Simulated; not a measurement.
Species: Th3+. Configuration: [Rn] 5f1. All-electron calculation, scalar-relativistic Kohn-Sham, LB94 model potential, spin-polarised, spherical densities, finite nucleus; open shells are filled with parallel spins first (spin-orbit coupling, left out, can overturn this in heavy ions); Fermi nuclear charge, rms radius 5.7848 fm. Program: a radial shooting solver on a logarithmic mesh with Libxc functionals.

Normalised radial functions P(r) = r R(r), r in bohr:

```
   r/bohr * 6p up, o 6p down, + 5f up (the largest magnitude, 0.853, reaches the edge; | marks zero, & curves that meet)
  0.00116                             &
 0.001559                             &
 0.002096                             &
 0.002796                             &
 0.003759                             +&
 0.005054                             +&
 0.006795                             +&
 0.009136                             + &
  0.01219                             +  &
  0.01638                             +   &
  0.02203                             +    &
  0.02961                             +    &
  0.03982                             +   &
   0.0531                             |+&
   0.0714                           & | +
  0.09599                       &     |   +
   0.1291                       &     |      +
   0.1721                             &         +
   0.2314                             |       &    +
   0.3111                             |        & +
   0.4183                           & |  +
   0.5624               &     +       |
   0.7501         +        &          |
    1.009   +                         |     &
    1.356   +                         |                      &
    1.823         +                   |                          &
    2.451                +            |                 &
    3.269                      +      |       &
    4.395                           + | &
    5.909                             &
```

6p up: eigenvalue -49.510 eV, 4 radial nodes at r = 0.0611, 0.174, 0.403, 0.923 bohr, <r> = 1.86 bohr, 90 % of the charge inside 2.67 bohr. 6p down: eigenvalue -49.163 eV, 4 radial nodes at r = 0.0611, 0.174, 0.403, 0.923 bohr, <r> = 1.87 bohr, 90 % of the charge inside 2.68 bohr. 5f up: eigenvalue -29.996 eV, 1 radial node at r = 0.458 bohr, <r> = 1.53 bohr, 90 % of the charge inside 2.47 bohr.

Cost: the calculation behind this needed 0.33 s on one thread (processor not recorded).
